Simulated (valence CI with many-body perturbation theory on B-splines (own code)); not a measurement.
## At72+: electric-dipole lines

Method: valence CI with perturbative core correlation (CI+MBPT): three valence electrons over a frozen Dirac-Fock core [Ne], a basis of 11 s, 11 p, 10 d, 8 f, 5 g, 2 h functions for each j, with the one-electron correlation potential Σ1 (screened to all orders), the two-electron term Σ2, the three-electron term Σ3, Breit, model QED; selected single and double excitations, second order for the rest, scaled by the run's own slope (own B-spline code, finite nucleus).

The last digits are not significant, and no measured levels were compared; by estimate large intervals hold to a few tenths of a per cent, small ones and those within an open d or f shell to about a per cent.

Lines 151 to 200 of 579 in falling wavelength, among levels below 37395 × 10³ cm⁻¹, chosen from the strongest by gf and those to the six lowest levels. Wavelengths and rates use the calculated energies. Electric multipoles are in the length gauge, E1 and E2 with the static RPA response of the core. Weak lines are less certain than strong ones. Lines between different terms over intervals too small for the method are left out, as are lines whose strength nearly cancels. The highest levels of a list are the least certain.

Levels are named by their leading jj configuration (3d3/2^4 stands for four electrons in 3d with j = 3/2), which in mixed levels can hold well under half, so a name can repeat and another be missing. Letters in brackets count levels of one name in rising energy.

| λ vac (nm) | Upper | Lower | A (s⁻¹) | log gf | Branch % |
| --- | --- | --- | --- | --- | --- |
| 2.931 | (3p3/2 3d3/2 3d5/2) J=9/2 [b] | (3p3/2^2 3d3/2) J=7/2 | 9.74e+11 | 0.10 | 8.4 |
| 2.931 | (3p1/2 3p3/2 3d5/2) J=3/2 [b] | (3p1/2 3p3/2^2) J=1/2 | 3.21e+11 | -0.78 | 5.5 |
| 2.930 | (3s 3p3/2 3d5/2) J=5/2 [b] | (3s 3p3/2^2) J=3/2 | 9.42e+11 | -0.14 | 10.2 |
| 2.929 | (3d3/2 3d5/2^2) J=3/2 [a] | (3p3/2 3d3/2 3d5/2) J=5/2 [b] | 3.20e+11 | -0.78 | 4.9 |
| 2.926 | (3d3/2 3d5/2^2) J=3/2 [a] | (3p3/2 3d3/2 3d5/2) J=3/2 [a] | 4.44e+11 | -0.64 | 6.8 |
| 2.926 | (3p3/2 3d3/2 3d5/2) J=3/2 [b] | (3p3/2^2 3d3/2) J=1/2 | 4.82e+11 | -0.61 | 3.7 |
| 2.925 | (3p3/2^2 3d5/2) J=5/2 [b] | (3p3/2^3) J=3/2 | 1.10e+12 | -0.07 | 7.8 |
| 2.922 | (3s^2 3d5/2) J=5/2 | (3s^2 3p3/2) J=3/2 | 5.70e+11 | -0.36 | 100.0 |
| 2.919 | (3d3/2 3d5/2^2) J=3/2 [b] | (3p3/2 3d3/2 3d5/2) J=5/2 [d] | 6.54e+11 | -0.48 | 10.3 |
| 2.919 | (3s 3p1/2 3d5/2) J=7/2 | (3s 3p1/2 3p3/2) J=5/2 | 4.10e+11 | -0.38 | 92.3 |
| 2.918 | (3s 3d5/2^2) J=5/2 | (3s 3p3/2 3d5/2) J=3/2 [a] | 1.43e+11 | -0.96 | 10.2 |
| 2.918 | (3p1/2 3d3/2 3d5/2) J=7/2 [b] | (3p1/2 3p3/2 3d3/2) J=5/2 [b] | 4.68e+11 | -0.32 | 6.6 |
| 2.917 | (3d3/2 3d5/2^2) J=7/2 [a] | (3p3/2 3d3/2 3d5/2) J=7/2 [a] | 3.06e+11 | -0.51 | 4.8 |
| 2.916 | (3p1/2 3p3/2 3d5/2) J=5/2 [b] | (3p1/2 3p3/2^2) J=3/2 | 8.28e+11 | -0.20 | 13.5 |
| 2.910 | (3s 3d3/2 3d5/2) J=5/2 [a] | (3s 3p3/2 3d3/2) J=3/2 [a] | 4.56e+11 | -0.46 | 6.8 |
| 2.907 | (3p3/2 3d5/2^2) J=3/2 [b] | (3p3/2^2 3d5/2) J=3/2 | 1.10e+12 | -0.25 | 13.3 |
| 2.905 | (3p1/2 3d3/2 3d5/2) J=3/2 [b] | (3p1/2 3p3/2 3d3/2) J=1/2 [b] | 3.01e+11 | -0.82 | 3.6 |
| 2.904 | (3s 3p3/2 3d5/2) J=7/2 [a] | (3s 3p3/2^2) J=5/2 | 6.12e+11 | -0.21 | 57.5 |
| 2.900 | (3d3/2 3d5/2^2) J=11/2 | (3p3/2 3d3/2 3d5/2) J=11/2 | 2.30e+11 | -0.46 | 4.3 |
| 2.898 | (3d3/2 3d5/2^2) J=1/2 | (3p3/2 3d3/2 3d5/2) J=3/2 [a] | 3.65e+11 | -1.04 | 5.4 |
| 2.897 | (3d3/2 3d5/2^2) J=1/2 | (3p3/2 3d3/2 3d5/2) J=1/2 [a] | 4.25e+11 | -0.97 | 6.3 |
| 2.892 | (3s 3p1/2 3d5/2) J=5/2 [a] | (3s 3p1/2 3p3/2) J=3/2 [a] | 5.21e+11 | -0.41 | 95.5 |
| 2.889 | (3d3/2 3d5/2^2) J=5/2 [a] | (3p3/2 3d3/2 3d5/2) J=5/2 [a] | 1.93e+11 | -0.84 | 2.8 |
| 2.888 | (3s 3p3/2 3d5/2) J=3/2 [b] | (3s 3p3/2^2) J=1/2 | 4.61e+11 | -0.64 | 4.8 |
| 2.884 | (3s 3d5/2^2) J=5/2 | (3s 3p3/2 3d5/2) J=7/2 [a] | 1.35e+11 | -1.00 | 9.6 |
| 2.883 | (3p1/2 3p3/2 3d5/2) J=7/2 [b] | (3p1/2 3p3/2^2) J=5/2 | 6.57e+11 | -0.18 | 22.2 |
| 2.882 | (3p1/2 3d5/2^2) J=1/2 | (3p1/2 3p3/2 3d5/2) J=3/2 [b] | 7.92e+11 | -0.71 | 58.1 |
| 2.882 | (3p3/2 3d3/2 3d5/2) J=5/2 [c] | (3p3/2^2 3d3/2) J=3/2 [a] | 3.57e+11 | -0.57 | 2.8 |
| 2.877 | (3d3/2 3d5/2^2) J=3/2 [b] | (3p3/2 3d3/2 3d5/2) J=3/2 [c] | 1.95e+11 | -1.02 | 3.1 |
| 2.876 | (3s 3d3/2 3d5/2) J=3/2 [a] | (3s 3p3/2 3d3/2) J=1/2 [a] | 3.73e+11 | -0.73 | 5.8 |
| 2.871 | (3p1/2 3d5/2^2) J=9/2 | (3p1/2 3p3/2 3d5/2) J=9/2 | 2.11e+11 | -0.58 | 25.2 |
| 2.867 | (3d3/2 3d5/2^2) J=7/2 [b] | (3p3/2 3d3/2 3d5/2) J=7/2 [b] | 4.35e+11 | -0.37 | 7.2 |
| 2.864 | (3p1/2 3d5/2^2) J=5/2 | (3p1/2 3p3/2 3d5/2) J=5/2 [a] | 5.48e+11 | -0.39 | 52.7 |
| 2.862 | (3p1/2 3d5/2^2) J=7/2 | (3p1/2 3p3/2 3d5/2) J=7/2 [a] | 2.23e+11 | -0.66 | 20.9 |
| 2.860 | (3p1/2 3d5/2^2) J=3/2 | (3p1/2 3p3/2 3d5/2) J=3/2 [a] | 5.44e+11 | -0.57 | 46.1 |
| 2.853 | (3p3/2 3d3/2 3d5/2) J=3/2 [b] | (3p3/2^2 3d3/2) J=3/2 [a] | 3.47e+11 | -0.77 | 2.7 |
| 2.851 | (3p3/2 3d3/2 3d5/2) J=3/2 [c] | (3p3/2^2 3d3/2) J=1/2 | 2.13e+11 | -0.98 | 1.7 |
| 2.848 | (3p1/2^2 3d5/2) J=5/2 | (3s 3p1/2 3d3/2) J=3/2 [a] | 1.42e+11 | -0.98 | 24.1 |
| 2.848 | (3s 3d5/2^2) J=1/2 | (3s 3p3/2 3d5/2) J=1/2 | 3.81e+11 | -1.03 | 21.7 |
| 2.839 | (3s 3p1/2 3d5/2) J=5/2 [b] | (3s 3p1/2 3p3/2) J=5/2 | 1.21e+11 | -1.06 | 23.9 |
| 2.837 | (3d3/2 3d5/2^2) J=9/2 | (3p3/2 3d3/2 3d5/2) J=9/2 [a] | 2.80e+11 | -0.47 | 4.7 |
| 2.831 | (3d5/2^3) J=9/2 | (3p3/2 3d5/2^2) J=11/2 | 7.71e+10 | -1.03 | 5.2 |
| 2.829 | (3s 3d3/2 3d5/2) J=9/2 | (3s 3p3/2 3d3/2) J=7/2 | 5.91e+11 | -0.15 | 6.6 |
| 2.822 | (3s 3d5/2^2) J=5/2 | (3s 3p3/2 3d5/2) J=5/2 [a] | 7.41e+11 | -0.28 | 52.7 |
| 2.816 | (3d3/2 3d5/2^2) J=5/2 [b] | (3p3/2 3d3/2 3d5/2) J=5/2 [b] | 2.51e+11 | -0.75 | 4.0 |
| 2.810 | (3s 3p1/2 3d5/2) J=3/2 | (3s 3p1/2 3p3/2) J=5/2 | 2.34e+10 | -1.96 | 2.0 |
| 2.807 | (3s 3d5/2^2) J=3/2 | (3s 3p3/2 3d5/2) J=3/2 [a] | 4.18e+11 | -0.70 | 23.6 |
| 2.790 | (3d5/2^3) J=3/2 | (3p3/2 3d5/2^2) J=5/2 [a] | 4.87e+11 | -0.64 | 27.7 |
| 2.777 | (3s 3d3/2 3d5/2) J=7/2 [b] | (3s 3p3/2 3d3/2) J=7/2 | 1.08e+11 | -1.00 | 1.4 |
| 2.769 | (3s 3d5/2^2) J=9/2 | (3s 3p3/2 3d5/2) J=9/2 | 3.31e+11 | -0.42 | 27.4 |

Q: How does gf follow from A for the line at 2.898 nm?

A: gf = 1.4992 × (2J+1)_upper × A / σ², with σ = 3450557 cm⁻¹ and 2J+1 = 2: gf = 0.0920.

Run time: the run behind this took 67 s (wall time) on one thread of Arm Neoverse V1. The host was shared, so the time is rough.
